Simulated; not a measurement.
All-electron atom: the copernicium ion Cn96+ in [Ne] 3s2 3p4 (not the ground configuration).

Calculated with a radial shooting solver on a logarithmic mesh with Libxc functionals: Dirac Kohn-Sham, LDA (Slater exchange, Perdew-Wang correlation), spin-unpolarised, spherical densities, point nucleus; open shells are shared between the two j in proportion to 2j + 1.

Energy parts (hartree):
total: -33672.7344
kinetic: 54389.9573
electron-nucleus: -90130.9862
Hartree: 2368.3376
exchange-correlation: -300.0432

Orbitals (lengths in bohr, moments of r in powers of bohr; r(90%) holds 90 % of the orbital's charge):
1s1/2: occ. 2; eigenvalue (hartree) -7466.344; <1/r> 192.4; r(90%) 0.0186
2s1/2: occ. 2; eigenvalue (hartree) -1806.491; <1/r> 51.83; r(90%) 0.0642
2p1/2: occ. 2; eigenvalue (hartree) -1765.280; <1/r> 51.31; r(90%) 0.0543
2p3/2: occ. 4; eigenvalue (hartree) -1357.863; <1/r> 29.04; r(90%) 0.0717
3s1/2: occ. 2; eigenvalue (hartree) -708.8841; <1/r> 19.14; r(90%) 0.150
3p1/2: occ. 1.33333; eigenvalue (hartree) -694.2196; <1/r> 18.91; r(90%) 0.142
3p3/2: occ. 2.66667; eigenvalue (hartree) -582.2585; <1/r> 12.74; r(90%) 0.169
3d3/2: occ. 0; eigenvalue (hartree) -567.3400; <1/r> 12.56; r(90%) 0.147
3d5/2: occ. 0; eigenvalue (hartree) -546.8189; <1/r> 11.66; r(90%) 0.153
4s1/2: occ. 0; eigenvalue (hartree) -369.1733; <1/r> 9.463; r(90%) 0.276
4p1/2: occ. 0; eigenvalue (hartree) -363.0387; <1/r> 9.366; r(90%) 0.270
4p3/2: occ. 0; eigenvalue (hartree) -318.7732; <1/r> 6.961; r(90%) 0.307

The highest occupied level is 3p3/2 at -15844.1 eV. The density falls to 0.001 e/bohr^3 at r = 0.37 bohr. Summed over all electrons, <r^2> = 0.09330 bohr^2, which gives a Langevin (diamagnetic) susceptibility term of -0.0739 x 10^-6 cm^3/mol.

Run on one thread of a shared host, so times are rough (Arm Neoverse N1): 0.1 s of CPU time, 0.1 s wall, 13 iterations on 2476 mesh points.
